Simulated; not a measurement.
`BCBC` + `O=C(O)O` → `CBOC(=O)O` + `BC`  (ligand exchange at a B–C bond)

Isolated molecules relaxed with PBE0-D4/def2-TZVP; ΔE leaves out vibrations. CCSD(T)/CBS is the MP2 limit (def2-TZVPP, def2-QZVPP) plus CCSD(T) − MP2 in def2-TZVPP, frozen cores. This one scheme is used for every species. DFT in def2-TZVPP. B3LYP here is the variant with VWN-RPA as its local correlation; programs differ in this. Each species was taken in one conformer, which may not be the lowest.

Task: Is it downhill or uphill in electronic energy at CCSD(T)/CBS, and by how much? (Estimate.)

Result: The calculation gave: Downhill: ΔE = -1.00 eV.

Task: What do these levels give: PBE-D4, r2SCAN-D4, B3LYP-D4, ωB97X-V, B3LYP, HF/def2-TZVPP, SCS-MP2/def2-TZVPP, CCSD/def2-TZVPP, CCSD(T)/def2-TZVPP, MP2/def2-QZVPP, SCS-MP2/def2-QZVPP, CCSD/CBS(def2)? (An estimate is asked.)

Result: the program gave: PBE-D4 -0.91, r2SCAN-D4 -0.97, B3LYP-D4 -1.04, ωB97X-V -1.00, B3LYP -1.07, HF/def2-TZVPP -1.16, SCS-MP2/def2-TZVPP -1.03, CCSD/def2-TZVPP -1.03, CCSD(T)/def2-TZVPP -1.02, MP2/def2-QZVPP -0.98, SCS-MP2/def2-QZVPP -1.03, CCSD/CBS(def2) -1.01 eV.

Largest T1 diagnostic among the species: 0.014.

In def2-TZVPP, CCSD(T) changes the Hartree–Fock value by +0.15 eV (the triples alone add +0.01 eV) and MP2 changes it by +0.17 eV.

Wall times of runs on species here (6 to 12 atoms): PBE-D4/def2-TZVPP single point (4 runs), 1.2 to 3.9 s each; CCSD(T)/def2-TZVPP single point (4 runs), 7 s to 8.6 min each. They ran on 2 to 4 threads of Arm Neoverse V1 or Arm Neoverse V2 (where recorded). Some hosts were shared with other jobs. The program was a development build.
